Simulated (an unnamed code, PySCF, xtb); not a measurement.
Gas-phase reaction R1 + R2 → P1, each structure at its B3LYP-D3(BJ)/def2-SVP stationary point, reached from a drawn start (curvature not checked).
R1, Cl3Sb (SMILES [Cl][Sb]([Cl])[Cl]) (charge 0, multiplicity 1):
```xyz
4

Sb     0.001     0.000     0.870
Cl     2.083     0.000    -0.292
Cl    -1.042     1.804    -0.289
Cl    -1.042    -1.804    -0.289
```
R2: H6OSi2 (SMILES [SiH3]O[SiH3]), charge 0, multiplicity 1.
P1, Cl3H6OSbSi2 (SMILES [Cl][Sb]([Cl])[Cl].[SiH3]O[SiH3]) (charge 0, multiplicity 1):
```xyz
13

O     -0.0199    -0.3576     0.5148
Si     1.4245    -0.0516     1.3290
H      1.5233     1.3762     1.7271
H      2.5164    -0.4161     0.3879
H      1.4923    -0.9183     2.5380
Si    -1.6251    -0.1504     1.0131
H     -2.4154    -1.3226     0.5673
H     -2.1656     1.1184     0.4684
H     -1.6104    -0.0888     2.5050
Sb     0.5798    -0.4658    -2.2749
Cl     1.0324    -0.2728    -4.6221
Cl     1.0735     1.8140    -1.7150
Cl    -1.8060    -0.2645    -2.4386
```

P less R. No zero-point or thermal terms; no spin–orbit coupling. One arrangement of each flexible species, with no search for the lowest. No counterpoise correction.

The values were computed with the unnamed code (Gaussian orbitals); PySCF for the D3/D4 terms; xtb for the GFN methods. Each number belongs to the level named beside it. Elements past Kr take the def2 small-core potentials, without spin–orbit coupling.

Problem. One of these levels gives -6.64 kcal/mol for the reaction energy. Name it.
A) PBE-D3(BJ)/def2-TZVPPD
B) GFN1-xTB
C) SVWN5/def2-TZVPPD
D) GFN2-xTB

Solution. A, PBE-D3(BJ)/def2-TZVPPD. The others give -0.49 (GFN1-xTB), -8.02 (GFN2-xTB), -9.76 (SVWN5/def2-TZVPPD)

The unnamed code is a first-principles code.
